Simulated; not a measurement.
Reactions of C$_{2}$H$_{6}$ClFSi (`FCC[SiH2]Cl`).

Program: an electronic-structure code. Geometries: PBE0-D4/def2-TZVP. ΔE: electronic, gas phase. CBS: MP2 limit from def2 TZ/QZ plus the TZ coupled-cluster correction, frozen cores. This one scheme is used for every species, atoms too. DFT in def2-TZVPP. B3LYP here is the variant with VWN-RPA as its local correlation; programs differ in this. No spin–orbit coupling; open shells (•) take unrestricted orbitals. Spin–orbit coupling would lower the free atoms: a little for C, Cl, F, Si. For Br outer-core shells are correlated without core-valence functions, so the limit isn't a true one: a few kJ/mol of doubt a bond, and 10 to 20 or more in all where bonds break to atoms. Scalar relativity is left out up to krypton. One conformer a species, not always the lowest.

```tsv
reaction	B3LYP-D4 (kcal/mol)	MP2/CBS(def2) (kcal/mol)	PBE-D4 (kcal/mol)
`FCC[SiH2]Cl` + CH₄ → `CCC[SiH2]Cl` + H–F	-4.8	-11.1	-6.0
`FCC[SiH2]Cl` + `CCO` → `OC[SiH2]Cl` + `CCCF`	4.4	5.1	3.9
`FCC[SiH2]Cl` + H₂O → `OC[SiH2]Cl` + `CF`	17.3	21.8	17.5
`FCC[SiH2]Cl` + `C[SiH](S)Cl` → `C[SiH](Cl)S[SiH2]Cl` + `CCF`	-17.7	-18.9	-17.8
`FCC[SiH2]Cl` + `C#C` → `C#CCCF` + `[SiH3]Cl`	4.9	6.1	4.6
`FCC[SiH2]Cl` → 2 C• + Cl• + F• + 6 H• + Si•	942.5	960.3	958.2
`FCC[SiH2]Cl` + HBr → `Cl[SiH2]Br` + `CCF`	-22.6	-24.3	-22.3
`FCC[SiH2]Cl` → `FC([SiH3])CCl`	42.4	45.4	41.0
`FCC[SiH2]Cl` + NH₃ → `N[SiH2]CCF` + HCl	12.7	13.6	13.3
`FCC[SiH2]Cl` + `[SiH3]N[SiH2]Cl` → `[SiH3]N([SiH2]Cl)[SiH2]Cl` + `CCF`	-15.3	-16.7	-13.8
```

(1) Give the CCSD(T)/CBS values in the same order. (Best estimate.)

Largest T1 diagnostic: 0.013, for `C#C`.

Answers

(1) The calculation gave: -8.9, 4.8, 20.2, -17.3, 6.1, 946.5, -23.0, 43.6, 12.9, -15.7 kcal/mol.

Wall times of runs on species here (2 to 14 atoms): PBE-D4/def2-TZVPP single point (23 runs), 0.2 to 7 s each on 2 to 4 threads, plus one NVIDIA H100 GPU for 2 of the runs; PBE0-D4/def2-TZVP relaxation (23 runs), 0.65 to 62 s each on 2 to 4 threads, plus one NVIDIA H100 GPU for 2 of the runs. They ran on various AMD EPYC, Arm Neoverse and Intel Xeon processors (where recorded). Some hosts and some GPUs were shared with other jobs. The program was a development build.
